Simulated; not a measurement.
Es4+, configuration [Rn] 5f9.

Calculated with a radial shooting solver on a logarithmic mesh with Libxc functionals: scalar-relativistic Kohn-Sham, SCAN, spin-polarised, spherical densities, finite nucleus; open shells are filled with parallel spins first (spin-orbit coupling, left out, can overturn this in heavy ions); meta-GGA in the generalised Kohn-Sham scheme; Fermi nuclear charge, rms radius 5.85 fm (estimated from 0.836 A^(1/3) + 0.57 fm).

Energy parts (eV):
total: -919648.59
kinetic: 1117687.60
electron-nucleus: -2356861.83
Hartree: 334219.31
exchange-correlation: -14693.66

Orbitals (lengths in bohr, moments of r in powers of bohr; r(max) is where P^2 peaks):
orbital  occ.  eigenvalue (eV)    r(max)
1s down     1        -139178.2  0.007062
1s up       1        -139178.2  0.007062
2s up       1        -26862.59   0.04294
2s down     1        -26862.53   0.04294
2p up       3        -21697.78   0.03756
2p down     3        -21697.72   0.03756
3s up       1        -6991.836    0.1221
3s down     1        -6991.189    0.1221
3p up       3        -5577.625    0.1268
3p down     3        -5576.870    0.1268
3d up       5        -4482.727    0.1042
3d down     5        -4482.037    0.1042
4s up       1        -1899.523    0.2712
4s down     1        -1898.988    0.2713
4p up       3        -1437.628    0.2932
4p down     3        -1437.163    0.2933
4d up       5        -1018.629    0.2958
4d down     5        -1018.053    0.2959
4f up       7        -593.7175    0.2538
4f down     7        -592.7890    0.2539
5s up       1        -473.1307    0.5536
5s down     1        -470.3887    0.5530
5p up       3        -326.1958    0.6196
5p down     3        -322.7756    0.6180
5d up       5        -182.9370    0.6894
5d down     5        -179.2060    0.6874
6s up       1        -103.1244     1.154
6s down     1        -102.0380     1.154
6p up       3         -67.4684     1.379
6p down     3         -66.3559     1.391
5f up       7         -51.7273    0.8341
5f down     2         -48.1619    0.8388

The highest occupied level is 5f down at -48.162 eV. The electron density at the nucleus is 1.255e+07 e/bohr^3 (large components only). Summed over all electrons, <r^2> = 44.97 bohr^2, which gives a Langevin (diamagnetic) susceptibility term of -35.6 x 10^-6 cm^3/mol.

Timing: the calculation behind this needed 0.41 s of wall time on one thread (processor not recorded).
